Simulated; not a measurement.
# Nudged elastic band run: C2H6OSi

Input file:

```yaml
crystal:
  periodic: [false, false, false]
  atoms:
    - { symbol: O, position_ang: [-0.845328, 1.898613, 0.081766] }
    - { symbol: C, position_ang: [0.092634, 0.956734, 0.545906] }
    - { symbol: C, position_ang: [-0.2489, -0.463179, 0.200572] }
    - { symbol: Si, position_ang: [0.587541, -1.482535, -0.895507] }
    - { symbol: H, position_ang: [-1.716968, 1.614455, 0.376526] }
    - { symbol: H, position_ang: [0.222513, 1.03599, 1.646571] }
    - { symbol: H, position_ang: [1.059094, 1.244913, 0.102238] }
    - { symbol: H, position_ang: [-1.139709, -0.874782, 0.695651] }
    - { symbol: H, position_ang: [1.818068, -1.045217, -1.604138] }
    - { symbol: H, position_ang: [0.171055, -2.885002, -1.149585] }
basis:
  gaussian: { orbitals: def2-SVP }
hamiltonian:
  xc: pbe0
neb:
  order_check: false
  images: 7
  f_tol: 0.03
  max_iterations: 52
  final_atoms:
    - { symbol: O, position_ang: [-1.23356127, 1.60158552, 0.18743456] }
    - { symbol: C, position_ang: [-0.0744899, 0.86434989, 0.49501558] }
    - { symbol: C, position_ang: [-0.28891411, -0.57461748, 0.16013029] }
    - { symbol: Si, position_ang: [0.66170095, -1.54021725, -0.88991738] }
    - { symbol: H, position_ang: [-1.12669397, 2.48412239, 0.55579965] }
    - { symbol: H, position_ang: [0.16112963, 0.93883062, 1.57896295] }
    - { symbol: H, position_ang: [0.8150816, 1.25560082, -0.04127657] }
    - { symbol: H, position_ang: [-1.16640718, -1.03075569, 0.63475622] }
    - { symbol: H, position_ang: [1.86538138, -1.01494826, -1.58589871] }
    - { symbol: H, position_ang: [0.38677287, -2.98396056, -1.09500659] }
  initial_path:
    images:
      - { positions_ang: [[-0.845328, 1.898613, 0.081766], [0.092634, 0.956734, 0.545906], [-0.2489, -0.463179, 0.200572], [0.587541, -1.482535, -0.895507], [-1.716968, 1.614455, 0.376526], [0.222513, 1.03599, 1.646571], [1.059094, 1.244913, 0.102238], [-1.139709, -0.874782, 0.695651], [1.818068, -1.045217, -1.604138], [0.171055, -2.885002, -1.149585]] }
      - { positions_ang: [[-0.8534067, 1.85116812, 0.01947829], [0.07511375, 0.93832484, 0.55049293], [-0.23426746, -0.49348533, 0.23039149], [0.59379468, -1.48825051, -0.90679625], [-1.65773265, 1.74048543, 0.398237], [0.14646078, 1.05355602, 1.64432987], [1.04790281, 1.23472622, 0.13685576], [-1.10843203, -0.91156846, 0.73932308], [1.79175341, -1.03751667, -1.64239667], [0.19881342, -2.88744966, -1.16991548]] }
      - { positions_ang: [[-0.86148539, 1.80372325, -0.04280942], [0.0575935, 0.91991567, 0.55507986], [-0.21963492, -0.52379165, 0.26021098], [0.60004836, -1.49396603, -0.91808551], [-1.5984973, 1.86651587, 0.419948], [0.07040855, 1.07112205, 1.64208874], [1.03671161, 1.22453943, 0.17147352], [-1.07715507, -0.94835492, 0.78299515], [1.76543882, -1.02981634, -1.68065535], [0.22657185, -2.88989733, -1.19024596]] }
      - { positions_ang: [[-0.86956409, 1.75627837, -0.10509713], [0.04007325, 0.90150651, 0.55966679], [-0.20500238, -0.55409798, 0.29003046], [0.60630204, -1.49968154, -0.92937476], [-1.53926196, 1.9925463, 0.441659], [-0.00564367, 1.08868807, 1.6398476], [1.02552042, 1.21435265, 0.20609127], [-1.0458781, -0.98514138, 0.82666723], [1.73912423, -1.02211601, -1.71891402], [0.25433027, -2.89234499, -1.21057645]] }
      - { positions_ang: [[-0.87764279, 1.70883349, -0.16738484], [0.02255299, 0.88309734, 0.56425372], [-0.19036984, -0.5844043, 0.31984995], [0.61255572, -1.50539705, -0.94066402], [-1.48002661, 2.11857673, 0.46337], [-0.0816959, 1.10625409, 1.63760647], [1.01432923, 1.20416586, 0.24070903], [-1.01460114, -1.02192784, 0.87033931], [1.71280964, -1.01441568, -1.7571727], [0.28208869, -2.89479265, -1.23090693]] }
      - { positions_ang: [[-0.96662241, 1.6820215, -0.07867999], [-0.00170773, 0.87841048, 0.54694419], [-0.21500591, -0.5819576, 0.27992004], [0.62484203, -1.5141021, -0.92797736], [-1.39169345, 2.20996315, 0.48647741], [-0.02098951, 1.06439822, 1.62294559], [0.96451732, 1.2170246, 0.17021263], [-1.05255265, -1.0241348, 0.81144354], [1.75095257, -1.01454882, -1.7143542], [0.30825974, -2.91708463, -1.19693184]] }
      - { positions_ang: [[-1.05560203, 1.65520951, 0.01002486], [-0.02596845, 0.87372362, 0.52963465], [-0.23964197, -0.57951089, 0.23999012], [0.63712834, -1.52280715, -0.9152907], [-1.30336029, 2.30134956, 0.50958482], [0.03971687, 1.02254236, 1.60828471], [0.91470541, 1.22988334, 0.09971623], [-1.09050416, -1.02634176, 0.75254776], [1.78909551, -1.01468197, -1.6715357], [0.33443078, -2.9393766, -1.16295676]] }
      - { positions_ang: [[-1.14458165, 1.62839752, 0.09872971], [-0.05022917, 0.86903675, 0.51232511], [-0.26427804, -0.57706419, 0.2000602], [0.64941464, -1.5315122, -0.90260404], [-1.21502713, 2.39273597, 0.53269224], [0.10042325, 0.98068649, 1.59362383], [0.8648935, 1.24274208, 0.02921983], [-1.12845567, -1.02854872, 0.69365199], [1.82723844, -1.01481511, -1.62871721], [0.36060182, -2.96166858, -1.12898167]] }
      - { positions_ang: [[-1.23356127, 1.60158552, 0.18743456], [-0.0744899, 0.86434989, 0.49501558], [-0.28891411, -0.57461748, 0.16013029], [0.66170095, -1.54021725, -0.88991738], [-1.12669397, 2.48412239, 0.55579965], [0.16112963, 0.93883062, 1.57896295], [0.8150816, 1.25560082, -0.04127657], [-1.16640718, -1.03075569, 0.63475622], [1.86538138, -1.01494826, -1.58589871], [0.38677287, -2.98396056, -1.09500659]] }
```

Launched with:

```bash
$ dft run input.yaml --threads 1 --pin off --max-ram 2048MiB --backend cpu --events-out ev --progress --plain --runs-dir out
```

Output, in part (warnings, iteration lines, the closing report on the highest movable image, with atoms numbered from 0):

```
NEB end point (image 0): max|allowed force component| = 5.259e-3 eV/Å (the criterion of neb.relax_end_points is 1.000e-2)
NEB end point (image 8): max|allowed force component| = 1.488e-2 eV/Å (the criterion of neb.relax_end_points is 1.000e-2)
NEB iter   1: max|band force component| = 6.254e0 eV/Å  barrier→ = 0.5202 eV  barrier← = 0.4890 eV  Δτ_max = 0.1341 Å  (226 SCF iters)
NEB iter   2: max|band force component| = 1.022e0 eV/Å  barrier→ = 0.0894 eV  barrier← = 0.0583 eV  Δτ_max = 0.1996 Å  (190 SCF iters)
NEB iter   3: max|band force component| = 3.950e-1 eV/Å  barrier→ = 0.0727 eV  barrier← = 0.0416 eV  CI = image 4  Δτ_max = 0.1888 Å  (184 SCF iters)
NEB iter   4: max|band force component| = 4.186e-1 eV/Å  barrier→ = 0.0688 eV  barrier← = 0.0377 eV  CI = image 4  Δτ_max = 0.0663 Å  (186 SCF iters)
NEB iter   5: max|band force component| = 1.725e-1 eV/Å  barrier→ = 0.0635 eV  barrier← = 0.0323 eV  CI = image 5  Δτ_max = 0.0948 Å  (180 SCF iters)
NEB iter   6: max|band force component| = 9.501e-2 eV/Å  barrier→ = 0.0627 eV  barrier← = 0.0315 eV  CI = image 5  Δτ_max = 0.0327 Å  (185 SCF iters)
NEB iter   7: max|band force component| = 4.675e-2 eV/Å  barrier→ = 0.0621 eV  barrier← = 0.0309 eV  CI = image 5  Δτ_max = 0.0254 Å  (182 SCF iters)
NEB iter   8: max|band force component| = 2.477e-2 eV/Å  barrier→ = 0.0620 eV  barrier← = 0.0308 eV  CI = image 5  Δτ_max = 0.0000 Å  (364 SCF iters)
Total energy: -12080.56254605 eV, -443.9524850678 hartree
Atom 0 at    -1.081770     1.734298     0.033530 Å, force     0.009976    -0.012075     0.006435 eV/Å
Atom 1 at    -0.013736     0.906309     0.445174 Å, force    -0.010828     0.000277    -0.004480 eV/Å
Atom 2 at    -0.279417    -0.535469     0.140474 Å, force     0.010976     0.008068    -0.005625 eV/Å
Atom 3 at     0.660967    -1.549297    -0.874418 Å, force    -0.004837     0.001055     0.004653 eV/Å
Atom 4 at    -1.420404     2.194278     0.805094 Å, force    -0.006841     0.007463    -0.001265 eV/Å
Atom 5 at     0.165744     1.016871     1.533037 Å, force     0.002497    -0.000974     0.002743 eV/Å
Atom 6 at     0.919093     1.236678    -0.050249 Å, force     0.000644     0.001983     0.000256 eV/Å
Atom 7 at    -1.184337    -0.952700     0.600104 Å, force    -0.001060    -0.003553    -0.001319 eV/Å
Atom 8 at     1.895646    -1.068176    -1.547437 Å, force     0.001741    -0.001715    -0.001682 eV/Å
Atom 9 at     0.338213    -2.982802    -1.085308 Å, force    -0.002267    -0.000528     0.000284 eV/Å
Dipole moment:     0.123923    -0.061045     0.269550 e Å
```

The forces met the threshold. A vibrational analysis at the climbing image gives one clearly imaginary mode, 276i cm⁻¹: a first-order saddle point.

Final band (atoms are numbered from 1 in the order of the input):

```tsv
image	path coordinate (Å)	energy (eV)	dihedral H5–O1–C2–H6 (°)
0	0.00	0.000	-71
1	0.21	0.002	-64
2	0.42	0.011	-53
3	0.63	0.030	-38
4	0.84	0.052	-20
5	1.05	0.062	-1
6	1.25	0.053	18
7	1.45	0.037	36
8	1.65	0.031	51
```

Time of the run: 3.2 min on 1 thread of Arm Neoverse V1, on a shared host, peak memory 0.17 GiB.
